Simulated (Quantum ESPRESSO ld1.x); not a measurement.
Q: Fr, configuration [Rn] 7s0.5 7p0.5 (fractional occupations, a model configuration). Method: Dirac Kohn-Sham, exchange-only PBE, spin-unpolarised, spherical densities, point nucleus; open shells fill j = l - 1/2 first; computed with ld1.x of Quantum ESPRESSO 7.5. Some entries of the table are withheld. Estimate them.

| orbital | occ. | eigenvalue (eV) | <r^2> (bohr^2) |
|---|---|---|---|
| 1s1/2 | 2 | -101213 | 0.0003051 |
| 2s1/2 | 2 | -18495.8 | 0.004539 |
| 2p1/2 | 2 | -17797.7 | 0.003164 |
| 2p3/2 | 4 | -14887.3 | 0.004337 |
| 3s1/2 | 2 | -4560.60 | 0.02937 |
| 3p1/2 | 2 | -4244.86 | 0.02654 |
| 3p3/2 | 4 | -3584.45 | 0.03276 |
| 3d3/2 | 4 | -3076.04 | 0.02477 |
| 3d5/2 | 6 | -2938.48 | 0.02644 |
| 4s1/2 | 2 | -1102.38 | 0.1384 |
| 4p1/2 | 2 | (1) | 0.1392 |
| 4p3/2 | 4 | (2) | 0.1684 |
| 4d3/2 | 4 | -571.221 | 0.1710 |
| 4d5/2 | 6 | -540.154 | 0.1807 |
| 4f5/2 | 6 | -246.543 | (3) |
| 4f7/2 | 8 | -238.925 | (4) |
| 5s1/2 | 2 | -220.175 | 0.6301 |
| 5p1/2 | 2 | -169.022 | 0.7005 |
| 5p3/2 | 4 | -133.219 | 0.8551 |
| 5d3/2 | 4 | -59.6581 | 1.182 |
| 5d5/2 | 6 | -54.6991 | 1.261 |
| 6s1/2 | 2 | -27.8725 | 3.508 |
| 6p1/2 | 2 | -15.1962 | 4.830 |
| 6p3/2 | 4 | -10.6783 | 6.404 |
| 7s1/2 | 0.5 | -2.1646 | 35.17 |
| 7p1/2 | 0.5 | -0.7806 | 81.93 |
| 7p3/2 | 0 | -0.6048 | 110.2 |

A: 
(1) 4p1/2 eigenvalue (eV): -962.883
(2) 4p3/2 eigenvalue (eV): -795.804
(3) 4f5/2 <r^2> (bohr^2): 0.1840
(4) 4f7/2 <r^2> (bohr^2): 0.1892

The calculation behind this needed 1.8 s of wall time on one thread (processor not recorded).
